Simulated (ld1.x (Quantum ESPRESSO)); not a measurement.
Results of a calculation; reference values are marked as such.
# Hardness and transferability of assorted potentials

Generated with ld1.x 7.5 (TM, RRKJ, ultrasoft, PAW), atompaw 4.2 or ONCVPSP 4.0.1. The cutoff is in Ry: for ld1.x and atompaw files where the sum of valence levels is converged to 10 mRy in a Bessel basis, for ONCV files where the hardest occupied wave has 1 mHa per electron of residual kinetic energy. The error is the largest all-electron minus pseudo excitation energy over each file’s own test configurations (ionisations up to +4, promotions, holes and added fractions of an electron), all of which were solved. The labels leave out finer settings (local radius, basis sizes, second energies), which also bear on the numbers. Spin-polarised tests are not counted. The rows are a selection from randomly drawn settings: files with unsolved tests, undetermined cutoffs or missed reference levels are left out.

A true bound ghost makes a file unfit for plane-wave use even where its test errors are small: the radial tests pick states by their node count and pass the ghost by.

```tsv
element	potential	cutoff (Ry)	largest error (meV)	bound ghosts
Mg	TM, PW91, scalar-relativistic, rc 2.25/3.85 (sp), local smoothed, core correction no, reference 3s2 3p0	6	+94	none
Si	TM, LDA (PZ), scalar-relativistic, rc 1.25/1.65 (sp), local p, core correction yes, reference 3s2 3p1.75	50	+44	none
Cr	RRKJ, PBEsol, scalar-relativistic, rc 0.80/1.45/1.60 (spd), local s, core correction yes, reference 3s2 3p6 3d3 4s0 4p0	160	+85	none
Mo	TM, PBE, scalar-relativistic, rc 2.80/2.50/2.50 (spd), local s, core correction no, reference 4d5 5s0 5p0	30	-267	p
W	RRKJ, LDA (PZ), scalar-relativistic, rc 2.90/2.75/2.20 (spd), local smoothed, core correction yes, reference 5d4 6s2 6p0	30	-545	none
Hg	TM, LDA (PZ), scalar-relativistic, rc 1.55/1.55/1.15 (spd), local s, core correction yes, reference 5s2 5p6 5d9 6s0 6p0	70	+13449	none
Pb	TM semilocal, PBE, scalar-relativistic, rc 1.68/2.25/2.15 (spd), local d, core correction no, reference 6s2 6p2	30	+173	none
Am	RRKJ, PW91, scalar-relativistic, rc 2.25/2.30/2.25/1.35 (spdf), local s, core correction no, reference 5f6 6p6 6d0 7s0 7p0	110	-649	none
Cf	TM, revPBE, scalar-relativistic, rc 2.95/4.20/3.85/1.35 (spdf), local smoothed, core correction yes, reference 5f10 6d0 7s2 7p0	160	-1377	none
```

Question: Fill in the row for Au: TM, LDA (PZ), scalar-relativistic, rc 2.45/3.20/1.95 (spd), local smoothed, core correction no, reference 5d10 6s0.5 6p0.

Answer: cutoff 45 Ry, largest error -579 meV, bound ghosts: none.

Timing: 10 timed runs behind this took 1.5 to 4.3 s of wall time each (median 2.5 s), on one thread (processor not recorded).
